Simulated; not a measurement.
Species: O. Configuration: [He] 2s1 2p5 (not the ground configuration). Method: scalar-relativistic Kohn-Sham, PBE, spin-polarised, spherical densities, finite nucleus; open shells are filled with parallel spins first; Fermi nuclear charge, rms radius 2.6991 fm; computed with a radial shooting solver on a logarithmic mesh with Libxc functionals.

Local quantities along the radius. ELF = 1/(1 + alpha^2) is the electron localisation function; alpha = (tau - tau_W)/tau_unif compares the Pauli kinetic energy density with that of the uniform gas (summed over spins). tau is taken from the large components.

```
   r/bohr * ELF (the largest magnitude, 1, reaches the edge; | marks zero)
  0.01193 |                                                      *
   0.0148 |                                                      *
  0.01822 |                                                      *
  0.02262 |                                                      *
  0.02807 |                                                      *
  0.03484 |                                                      *
   0.0429 |                                                      *
  0.05324 |                                                      *
  0.06607 |                                                      *
  0.08135 |                                                      *
    0.101 |                                                      *
   0.1253 |                                                      *
   0.1543 |                                                     *
   0.1915 |                                                    *
   0.2376 |                                          *
   0.2949 |                    *
   0.3631 |        *
   0.4507 |        *
   0.5594 |                    *
   0.6887 |                                 *
   0.8547 |                                         *
    1.061 |                                          *
    1.306 |                                         *
    1.621 |                                     *
    2.012 |                             *
    2.497 |                 *
    3.074 |       *
    3.815 | *
    4.735 *
```

On this mesh the ELF has minima near r = 0.41 bohr, which separate the shells, and maxima near 1.1 (0.79).

Self-consistent cycle (total energy in hartree, residual of the potential): 1: -74.431399, 8e-01; 2: -74.480734, 6e-01; 3: -74.515185, 5e-02; 4: -74.515871, 3e-02; 5: -74.515642, 3e-02; 6: -74.516053, 2e-03; 7: -74.516054, 4e-04; 8: -74.516054, 7e-05; 9: -74.516054, 4e-05; 10: -74.516054, 4e-05; 11: -74.516054, 5e-06; 12: -74.516054, 1e-06; 13: -74.516054, 3e-07; 14: -74.516054, 2e-07; 15: -74.516054, 1e-07; 16: -74.516054, 2e-08; 17: -74.516054, 5e-09; 18: -74.516054, 1e-09.

Run time: the calculation behind this took 0.13 s (wall time) on one thread of Arm Neoverse N1. The host was shared, so the time is rough.
